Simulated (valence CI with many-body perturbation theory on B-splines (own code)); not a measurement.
**Og113+: magnetic and hyperfine properties of the levels**

Calculated by valence CI with perturbative core correlation (CI+MBPT): three valence electrons over a frozen Dirac-Fock core [He], a basis of 11 s, 11 p, 10 d, 8 f, 5 g, 2 h functions for each j, with the one-electron correlation potential Σ1 (screened to all orders), the two-electron term Σ2, the three-electron term Σ3, Breit, model QED; selected single and double excitations, second order for the rest, scaled by the run's own slope (own B-spline code, finite nucleus).

No measured spectrum was set against this ion. As an estimate, large intervals hold to a few tenths of a per cent, small ones and those within an open d or f shell to about a per cent. The start configuration was taken from a lighter ion of the sequence.

A/g_I is the dipole constant over the nuclear g factor μ/I (μ in nuclear magnetons, uniformly magnetised nucleus), B/Q the quadrupole constant per barn. Both hold the static response of the core; the bare values leave it out. Large factors of s and p1/2 electrons are usually good to 5 to 10 %; those of open d and f shells near neutrality can be off by tens of per cent, and small factors of p3/2, d and f electrons come from cancelling terms and can be off by a factor of two or in sign, in half-filled shells by more. B is blank for J = 1/2, where it vanishes, and for nearly pure S terms. Energies count from the lowest level.

Levels are named by their leading jj configuration (3d3/2^4 stands for four electrons in 3d with j = 3/2), which in mixed levels can hold well under half, so a name can repeat and another be missing. Letters in brackets count levels of one name in rising energy.

```tsv
Level	E (× 10³ cm⁻¹)	g	A/g_I (MHz)	A/g_I bare	B/Q (MHz/b)	B/Q bare
(2s^2 2p1/2) J=1/2	0.00	0.499	1.86e+08	1.86e+08		
(2s 2p1/2^2) J=1/2	3199.2	1.855	3.99e+08	3.95e+08		
(2s^2 2p3/2) J=3/2	125390	1.236	4100000	4170000	9320000	9330000
(2s 2p1/2 2p3/2) J=3/2 [a]	126780	1.551	7.85e+07	7.75e+07	7080000	7090000
(2s 2p1/2 2p3/2) J=5/2	126990	1.212	1.20e+08	1.19e+08	8850000	8860000
(2s 2p1/2 2p3/2) J=3/2 [b]	128390	0.903	6990000	7570000	4390000	4400000
(2s 2p1/2 2p3/2) J=1/2	128460	1.274	-1.90e+08	-1.88e+08		
(2p1/2^2 2p3/2) J=3/2	131600	1.238	3870000	4080000	9150000	9160000
(2s 2p3/2^2) J=5/2	252650	1.355	8.41e+07	8.34e+07	432000	433000
(2s 2p3/2^2) J=1/2	254480	1.835	4.04e+08	4.00e+08		
(2s 2p3/2^2) J=3/2	254520	1.114	-7.60e+07	-7.51e+07	-355000	-355000
(2p1/2 2p3/2^2) J=3/2	256010	1.383	-3.29e+07	-3.26e+07	181000	181000
(2p1/2 2p3/2^2) J=5/2	256050	1.088	4.07e+07	4.08e+07	-8800	-8820
(2p1/2 2p3/2^2) J=1/2	257120	0.499	1.88e+08	1.88e+08		
(2s^2 3s) J=1/2	295550	1.932	1.21e+08	1.20e+08		
(2s^2 3p1/2) J=1/2	296370	0.689	5.90e+07	5.90e+07		
(2s 2p1/2 3s) J=1/2 [a]	296840	2.250	2.65e+08	2.62e+08		
(2s 2p1/2 3s) J=3/2	297010	1.428	2.36e+08	2.34e+08	-300000	-300000
(2s 2p1/2 3p1/2) J=1/2 [a]	297400	0.164	1.71e+07	1.81e+07		
(2s 2p1/2 3p1/2) J=3/2	297550	0.981	2.16e+08	2.15e+08	-279000	-279000
(2s 2p1/2 3s) J=1/2 [b]	297890	0.512	2.04e+08	2.03e+08		
(2s 2p1/2 3p1/2) J=1/2 [b]	298830	1.804	4.07e+08	4.03e+08		
(2p1/2^2 3s) J=1/2	300810	1.937	1.20e+08	1.19e+08		
(2p1/2^2 3p1/2) J=1/2	301220	0.599	5.97e+07	5.96e+07		
(2s^2 3p3/2) J=3/2	333490	1.290	1380000	1410000	3230000	3230000
(2s^2 3d3/2) J=3/2	334210	0.763	835000	858000	676000	678000
(2s 2p1/2 3p3/2) J=3/2 [a]	334720	1.425	2.69e+07	2.65e+07	3100000	3100000
(2s 2p1/2 3p3/2) J=5/2	334920	1.243	1.19e+08	1.18e+08	2920000	2930000
(2s 2p1/2 3p3/2) J=3/2 [b]	335080	1.116	5.42e+07	5.41e+07	950000	951000
(2s 2p1/2 3p3/2) J=1/2	335120	1.368	-1.95e+08	-1.93e+08		
(2s 2p1/2 3d3/2) J=3/2 [a]	335370	0.593	-2.13e+07	-2.09e+07	612000	613000
(2s 2p1/2 3d3/2) J=5/2	335570	0.924	1.19e+08	1.18e+08	356000	358000
(2s 2p1/2 3d3/2) J=3/2 [b]	335730	1.033	1.01e+08	1.00e+08	366000	367000
(2s 2p1/2 3d3/2) J=1/2	335800	0.477	-1.96e+08	-1.94e+08		
(2p1/2^2 3p3/2) J=3/2	338430	1.289	1500000	1560000	3180000	3190000
(2p1/2^2 3d3/2) J=3/2	339000	0.755	732000	731000	614000	616000
(2s^2 3d5/2) J=5/2	341280	1.160	251000	250000	569000	571000
(2s 2p1/2 3d5/2) J=5/2 [a]	342410	1.288	2.36e+07	2.32e+07	565000	567000
(2s 2p1/2 3d5/2) J=7/2	342620	1.164	8.47e+07	8.41e+07	270000	271000
(2s 2p1/2 3d5/2) J=5/2 [b]	342770	1.032	1.07e+07	1.09e+07	645000	647000
```

The calculation behind this took 2 min of wall time on one thread of Arm Neoverse V1. The host was shared with other jobs.
